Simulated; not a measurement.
Gas-phase electronic energies from the program, PBE0-D4/def2-TZVP geometries. CCSD(T)/CBS adds triple-zeta CCSD(T) − MP2 to the extrapolated MP2 energy (def2 sets, frozen cores). This one scheme is used for every species. DFT in def2-TZVPP. B3LYP here is the variant with VWN-RPA as its local correlation; programs differ in this. HSE06 is defined as in plane-wave codes. For Ge outer-core shells are correlated without core-valence functions, which leaves a few kJ/mol of doubt a bond. Scalar relativity is left out up to krypton. One conformer a species, not always the lowest.

Consider the hydrogenolysis of a Ge–C bond: `B[CH2][GeH2][Cl]` + H₂ → `[Cl][GeH3]` + `BC`.

```json
{"level": "PBE-D4", "ΔE (kJ/mol)": "-7.6", "difference from CCSD(T)/CBS": "-1.8"}
{"level": "revPBE-D4", "ΔE (kJ/mol)": "-3.5", "difference from CCSD(T)/CBS": "2.3"}
{"level": "BLYP-D4", "ΔE (kJ/mol)": "-9.0", "difference from CCSD(T)/CBS": "-3.2"}
{"level": "r2SCAN-D4", "ΔE (kJ/mol)": "-9.3", "difference from CCSD(T)/CBS": "-3.5"}
{"level": "B97M-V", "ΔE (kJ/mol)": "-21.2", "difference from CCSD(T)/CBS": "-15.4"}
{"level": "PBE0-D4", "ΔE (kJ/mol)": "-11.5", "difference from CCSD(T)/CBS": "-5.7"}
{"level": "B3LYP-D4", "ΔE (kJ/mol)": "-13.2", "difference from CCSD(T)/CBS": "-7.4"}
{"level": "r2SCANh-D4", "ΔE (kJ/mol)": "-10.4", "difference from CCSD(T)/CBS": "-4.6"}
{"level": "r2SCAN0-D4", "ΔE (kJ/mol)": "-12.1", "difference from CCSD(T)/CBS": "-6.3"}
{"level": "HSE06-D4", "ΔE (kJ/mol)": "-11.5", "difference from CCSD(T)/CBS": "-5.7"}
{"level": "BHLYP-D4", "ΔE (kJ/mol)": "-17.9", "difference from CCSD(T)/CBS": "-12.1"}
{"level": "ωB97X-V", "ΔE (kJ/mol)": "-15.0", "difference from CCSD(T)/CBS": "-9.2"}
{"level": "ωB97M-V", "ΔE (kJ/mol)": "-12.4", "difference from CCSD(T)/CBS": "-6.6"}
{"level": "B2PLYP", "ΔE (kJ/mol)": "-16.1", "difference from CCSD(T)/CBS": "-10.3"}
{"level": "PBE-QIDH", "ΔE (kJ/mol)": "-11.0", "difference from CCSD(T)/CBS": "-5.2"}
{"level": "PBE", "ΔE (kJ/mol)": "-14.7", "difference from CCSD(T)/CBS": "-8.9"}
{"level": "BLYP", "ΔE (kJ/mol)": "-23.3", "difference from CCSD(T)/CBS": "-17.5"}
{"level": "PBE0", "ΔE (kJ/mol)": "-17.9", "difference from CCSD(T)/CBS": "-12.1"}
{"level": "r2SCANh", "ΔE (kJ/mol)": "-12.6", "difference from CCSD(T)/CBS": "-6.8"}
{"level": "r2SCAN0", "ΔE (kJ/mol)": "-14.5", "difference from CCSD(T)/CBS": "-8.7"}
{"level": "HSE06", "ΔE (kJ/mol)": "-17.5", "difference from CCSD(T)/CBS": "-11.7"}
{"level": "BHLYP", "ΔE (kJ/mol)": "-28.2", "difference from CCSD(T)/CBS": "-22.4"}
{"level": "CAM-B3LYP", "ΔE (kJ/mol)": "-25.6", "difference from CCSD(T)/CBS": "-19.8"}
{"level": "LC-ωPBE", "ΔE (kJ/mol)": "-20.8", "difference from CCSD(T)/CBS": "-15.0"}
{"level": "RPA@PBE/def2-TZVPP", "ΔE (kJ/mol)": "-7.7", "difference from CCSD(T)/CBS": "-1.9"}
{"level": "HF/def2-SVP", "ΔE (kJ/mol)": "-47.3", "difference from CCSD(T)/CBS": "-41.5"}
{"level": "MP2/def2-SVP", "ΔE (kJ/mol)": "-14.8", "difference from CCSD(T)/CBS": "-9.0"}
{"level": "CCSD/def2-SVP", "ΔE (kJ/mol)": "-26.8", "difference from CCSD(T)/CBS": "-21.0"}
{"level": "CCSD(T)/def2-SVP", "ΔE (kJ/mol)": "-22.2", "difference from CCSD(T)/CBS": "-16.4"}
{"level": "HF/def2-TZVPP", "ΔE (kJ/mol)": "-39.0", "difference from CCSD(T)/CBS": "-33.2"}
{"level": "MP2/def2-TZVPP", "ΔE (kJ/mol)": "0.8", "difference from CCSD(T)/CBS": "6.6"}
{"level": "SCS-MP2/def2-TZVPP", "ΔE (kJ/mol)": "-7.5", "difference from CCSD(T)/CBS": "-1.7"}
{"level": "CCSD/def2-TZVPP", "ΔE (kJ/mol)": "-13.4", "difference from CCSD(T)/CBS": "-7.6"}
{"level": "CCSD(T)/def2-TZVPP", "ΔE (kJ/mol)": "-7.4", "difference from CCSD(T)/CBS": "-1.6"}
{"level": "HF/def2-QZVPP", "ΔE (kJ/mol)": "-40.1", "difference from CCSD(T)/CBS": "-34.3"}
{"level": "MP2/def2-QZVPP", "ΔE (kJ/mol)": "1.4", "difference from CCSD(T)/CBS": "7.2"}
{"level": "SCS-MP2/def2-QZVPP", "ΔE (kJ/mol)": "-7.2", "difference from CCSD(T)/CBS": "-1.4"}
{"level": "HF/CBS(def2)", "ΔE (kJ/mol)": "-40.3", "difference from CCSD(T)/CBS": "-34.5"}
{"level": "MP2/CBS(def2)", "ΔE (kJ/mol)": "2.5", "difference from CCSD(T)/CBS": "8.3"}
{"level": "CCSD/CBS(def2)", "ΔE (kJ/mol)": "-11.8", "difference from CCSD(T)/CBS": "-6.0"}
{"level": "CCSD(T)/CBS", "ΔE (kJ/mol)": "-5.8", "difference from CCSD(T)/CBS": "0"}
```

Largest T1 diagnostic among the species: 0.010.

From BLYP to BHLYP (50 % exact exchange), in def2-TZVPP and without D4, ΔE moves by −4.9 kJ/mol. Leaving LDA and LC-ωPBE aside and taking each functional with its dispersion term where it has one, the values spread over 17.7 kJ/mol, from B97M-V to revPBE-D4. LDA lies +4.6 kJ/mol from PBE without D4.

CCSD(T)/CBS has its own doubt, a few kJ/mol and more with outer-core shells, so smaller differences from it don't rank the levels.

Wall times of runs on species here (2 to 10 atoms): CCSD(T)/def2-SVP single point (4 runs), 0.1 to 16 s each; PBE-D4/def2-TZVPP single point (4 runs), 0.1 to 2.8 s each; r2SCAN-D4/def2-TZVPP single point (4 runs), 0.2 to 6 s each; wB97X-V/def2-TZVPP single point (4 runs), 0.15 to 9 s each; wB97M-V/def2-TZVPP single point (4 runs), 0.15 to 14 s each; PBE0-D4/def2-TZVP vibrational analysis (4 runs), 0.15 s to 11 min each. They ran on 2 to 4 threads of Arm Neoverse V1 (where recorded). Some hosts were shared, so the times are rough. The program was a development build.
